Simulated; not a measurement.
The mean radii <r> (bohr) of the occupied orbitals of an atom or ion are listed with their occupations. All-electron calculation, non-relativistic Kohn-Sham, TPSS, spin-polarised, spherical densities, point nucleus; meta-GGA in the generalised Kohn-Sham scheme. Program: a radial shooting solver on a logarithmic mesh with Libxc functionals.

| orbital | occ. | <r> |
|---|---|---|
| 1s | 2 | 0.01573 |
| 2s | 2 | 0.06477 |
| 2p | 6 | 0.05454 |

Name the element and its charge. Open shells, if any, are filled with parallel spins first.

Answer. Z = 96, curium, charge +86: Cm86+ in [Ne]. The 1s radius gives Z: for a bare nucleus <r> = 1.5/Z, 0.01562 bohr for Z = 96, and screening makes it slightly larger (0.01573 here). The occupations add up to 10, and the charge is Z minus that.

Run time: the calculation behind this needed 0.05 s (wall time) on one thread (processor not recorded).
